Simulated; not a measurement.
Numerical settings for the radium ion Ra49+, [Kr] 4d3. All-electron calculation, scalar-relativistic Kohn-Sham, PBE, spin-polarised, spherical densities, point nucleus; open shells are filled with parallel spins first (spin-orbit coupling, left out, can overturn this in heavy ions). Program: a radial shooting solver on a logarithmic mesh with Libxc functionals. The defaults (mesh step 0.008 in ln r, mesh end at 40 bohr or more with all orbitals vanishing there, Anderson mixing 0.5 over 9 steps, residual threshold near 1e-9 with the energy settled to 1e-9 hartree or 1e-11 of itself, here a cap of 79 iterations) give E = -23266.062 hartree and 4d at -2681.1 eV in 14 iterations. Run on one thread of a shared host, so times are rough (Intel(R) Xeon(R) 6975P-C): 0.17 s of CPU time, 0.17 s wall, 14 iterations on 2476 mesh points. Changes against that run (0 stands for a change within the tolerance of the run):

| setting | iterations | converged | E (mhartree) | e(4d) (meV) | CPU (s) |
|---|---|---|---|---|---|
| mesh step in ln r 0.2 | 4 | no | diverged | - | 0.02 |
| mesh step in ln r 0.012 | 14 | yes | 0 | 0 | 0.11 |
| mesh step in ln r 0.03 | 14 | yes | +0.00793 | 0 | 0.05 |
| mesh end (bohr) 3 | 14 | yes | 0 | 0 | 0.16 |
| mesh end (bohr) 400 | 14 | yes | 0 | 0 | 0.16 |
| residual threshold 0.1 | 10 | yes | -0.0044 | -0.923 | 0.13 |
| residual threshold 1e-05 | 11 | yes | 0 | +0.0353 | 0.14 |
| mixing 0.05 | 17 | yes | 0 | 0 | 0.2 |
| linear mixing, mixing 0.2 | 79 | no | 0 | -0.00915 | 0.89 |
| linear mixing, mixing 0.8 | 15 | yes | 0 | 0 | 0.18 |
| mixing history 20 | 19 | yes | 0 | 0 | 0.22 |
| iteration cap 3 | 3 | no | +181 | -1.47e+04 | 0.05 |

No run marked as converged misses the energy by more than 1 mhartree. A mesh that ends early acts as a hard wall.
